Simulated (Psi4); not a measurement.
H10Si4, triplet, at the geometry of the source list (a higher spin typed on purpose: for a closed-shell molecule this is an excited state).

Here is a job for Psi4.
```
memory 2 GB

molecule mol {
0 3
Si    2.098800   -0.873000    0.892900
Si    1.094900    1.112000    0.257600
Si   -0.717300    0.797700   -1.162400
Si   -2.374600   -0.521200   -0.232300
H     3.280500   -0.736400    1.746500
H     1.154600   -1.721800    1.625400
H     2.525300   -1.643100   -0.279300
H     2.093500    2.032300   -0.310600
H     0.632100    1.835000    1.455500
H    -0.234300    0.176000   -2.408200
H    -1.281500    2.072900   -1.634200
H    -2.842000    0.042300    1.037700
H    -3.566900   -0.711800   -1.060400
H    -1.863200   -1.860900    0.071800
}

set {
  basis sto-3g
  reference uks
  scf_type pk
  puream true
  d_convergence 1e-8
  dft_radial_points 99
  dft_spherical_points 590
}

energy('bhhlyp')
print_variables()
```

### Question
What dipole moment does Psi4 1.11 with BHHLYP/STO-3G give?

### Answer
0.82 D

### Question
What is the computed <S^2> (BHHLYP/STO-3G)?

### Answer
2.002

### Question
What nuclear repulsion energy does BHHLYP/STO-3G give?

### Answer
325.2244 Eh

### Question
What number of basis functions does BHHLYP/STO-3G give?

### Answer
46

These values belong to the state on which the SCF converged, which isn't shown to be the lowest.
